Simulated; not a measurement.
Reactions of CH₈GeN₂, SMILES `C[NH][GeH2][NH2]`.

Program: an electronic-structure code. Geometries: PBE0-D4/def2-TZVP. ΔE: electronic, gas phase. CCSD(T)/CBS adds triple-zeta CCSD(T) − MP2 to the extrapolated MP2 energy (def2 sets, frozen cores). This one scheme is used for every species, atoms too. For atomizations the MP2-based limit and the directly extrapolated one differ by several kJ/mol either way, and by 10 to 25 for some Ge, Se and Sn compounds, so smaller differences from it don't rank the levels. Open shells (•) are unrestricted, without spin–orbit coupling. Spin–orbit coupling would lower the free atoms: a little for C; clearly for Ge. Bonds to Ge are less sure, by a few kJ/mol each and by 10 to 20 or more in all where they break to atoms, as the def2 sets lack core-valence functions. Scalar relativity is left out up to krypton. One conformer a species, not always the lowest.

**Question.** Order these by ΔE at CCSD(T)/CBS, lowest first. (Estimate.)
A. `C[NH][GeH2][NH2]` + SiH₄ → `C[NH][GeH2][SiH3]` + NH₃
B. `C[NH][GeH2][NH2]` + H₂O → `C[NH][GeH2][OH]` + NH₃
C. `C[NH][GeH2][NH2]` → `[NH2][GeH3]` + `C=N`
D. `C[NH][GeH2][NH2]` → C• + Ge• + 8 H• + 2 N•
E. `C[NH][GeH2][NH2]` + H₂O → `[NH2][GeH2][OH]` + CH₃NH₂
F. `C[NH][GeH2][NH2]` + H–F → `C[NH][GeH2][F]` + NH₃
G. `C[NH][GeH2][NH2]` → `N[CH2][GeH2][NH2]`
H. `C[NH][GeH2][NH2]` → `[CH3]`• + `[NH][GeH2][NH2]`•

**Answer.** F (-0.68 eV), B (-0.28 eV), E (-0.17 eV), A (-0.01 eV), G (+0.34 eV), C (+1.43 eV), H (+4.10 eV), D (+41.35 eV).

Largest T1 diagnostic: 0.013, for `[NH][GeH2][NH2]`•.

Wall-clock times of runs on species here (2 to 13 atoms): PBE0-D4/def2-TZVP relaxation (15 runs), 0.76 to 31 s each; PBE0-D4/def2-TZVP vibrational analysis (12 runs), 0.8 s to 1.9 min each. They ran on 2 to 4 threads of various AMD EPYC, Arm Neoverse and Intel Xeon processors (where recorded). Some hosts were shared with other jobs. The program was a development build.
